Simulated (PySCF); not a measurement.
**Computed vibrations of La(NC)3**

La(NC)3 (singlet). PySCF 2.14.0, RKS BP86, La lcecp-1-SVP with ECP46, N def2-SVP, C def2-SVP; non-relativistic Hamiltonian with scalar-relativistic core potentials where named; density fitting; no spin-orbit coupling. Central differences of gradients.

```xyz
7

La    0.0000    0.0000    0.0000
N     2.3415    0.0000    0.0000
C     3.5422    0.0000    0.0000
N    -1.1707    2.0278    0.0000
C    -1.7711    3.0677    0.0000
N    -1.1708   -2.0278    0.0000
C    -1.7711   -3.0676    0.0000
```

Run from Python with OMP_NUM_THREADS=2. Where DIIS fails, smearing, a level shift and second-order steps follow.
It took 53 s on 2 threads of Arm Neoverse V1 (shared host).

(1) What are the harmonic wavenumbers and infrared intensities?

(2) Is this a minimum?

Results:

(1) Modes are labelled in D3h; negative numbers are unstable modes, those under 60 cm⁻¹ near the noise; a finer grid moves soft modes by up to 10 cm⁻¹.
```
cm⁻¹  km/mol  symmetry
 -38       –      a2''
  47     9.5        e'
  47     9.5        e'
  82     0.4      a2''
  94     0.0       e''
  94     0.0       e''
 107     0.0       a2'
 167     0.6        e'
 167     0.6        e'
 368     0.0       a1'
 387   204.2        e'
 387   204.2        e'
2022   730.1        e'
2022   730.1        e'
2042     0.0       a1'
```

(2) Probably not: 1 unstable, though so soft as to be near the noise; the lowest moves the atoms so:
```
La   0.00  0.00  0.22
N    0.00  0.00 -0.38
C    0.00  0.00 -0.41
N    0.00  0.00 -0.38
C    0.00  0.00 -0.41
N    0.00  0.00 -0.38
C    0.00  0.00 -0.41
```
